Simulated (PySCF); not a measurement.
Isomers of C5H8O2, one GFN2-xTB conformer each. Single-point energies are computed at PBE0/pcSseg-1 (PySCF, gas phase, no added dispersion term), electronic only.

```
         SMILES  GFN2-xTB relative energy (kcal/mol)
     O=C1CCCCO1                                  0.0
    C=CC(=O)OCC                                 25.4
  CC/C=C\C(=O)O                                 22.0
CO[C@@H]1CC=CO1                                 23.4
```

Conformers: `[O:1]=[C:2]1[CH2:3][CH2:4][CH2:5][CH2:6][O:7]1` with O1–C2–C3–C4 -165°, C2–C3–C4–C5 -45°, C3–C4–C5–C6 62°, C4–C5–C6–O7 -54°; `[CH2:1]=[CH:2][C:3](=[O:4])[O:5][CH2:6][CH3:7]` with C1–C2–C3–O4 0°, C2–C3–O5–C6 180°, C3–O5–C6–C7 180°; `[CH3:1][CH2:2]/[CH:3]=[CH:4]\[C:5](=[O:6])[OH:7]` with C1–C2–C3–C4 115°, C3–C4–C5–O6 178°, C4–C5–O7–H -179°; `[CH3:1][O:2][C@@H:3]1[CH2:4][CH:5]=[CH:6][O:7]1` with C1–O2–C3–C4 -178°.

Task: What does PBE0/pcSseg-1 give for the same structures?

Result: 
```tsv
SMILES	PBE0/pcSseg-1 E (Eh)	PBE0/pcSseg-1 (kcal/mol)	GFN2-xTB (kcal/mol)	point group
O=C1CCCCO1	-345.37619	0.0	0.0	C1
CC/C=C\C(=O)O	-345.36453	7.3	22.0	C1
C=CC(=O)OCC	-345.35319	14.4	25.4	Cs
CO[C@@H]1CC=CO1	-345.32209	33.9	23.4	C1
```

Both levels put the same isomer lowest; measured from each level's own lowest isomer, the values differ by up to 14.7 kcal/mol (CC/C=C\C(=O)O: 22.0 against 7.3). As drawn, the lowest has a C=O bond and a C(=O)–O unit, which the highest lacks; the highest has a C=C bond outside aromatic rings, which the lowest lacks.

Task: Which frontier levels, dipoles and rotational constants go with these structures?

Result: 
| SMILES | HOMO (eV, PBE0/pcSseg-1) | LUMO (eV) | dipole (D) | A, B, C (MHz) |
| --- | --- | --- | --- | --- |
| O=C1CCCCO1 | -7.58 | 0.27 | 4.94 | 4690, 2592, 1793 |
| CC/C=C\C(=O)O | -7.95 | -1.28 | 2.75 | 5996, 1486, 1283 |
| C=CC(=O)OCC | -8.01 | -1.28 | 1.72 | 8213, 1365, 1188 |
| CO[C@@H]1CC=CO1 | -6.38 | 0.87 | 0.60 | 6102, 2134, 1757 |

Cost: 4 timed runs behind this (PBE0/pcSseg-1 NMR shielding; inputs of 15 atoms) took 14 to 27 s of wall time each, on one thread (processor not recorded).
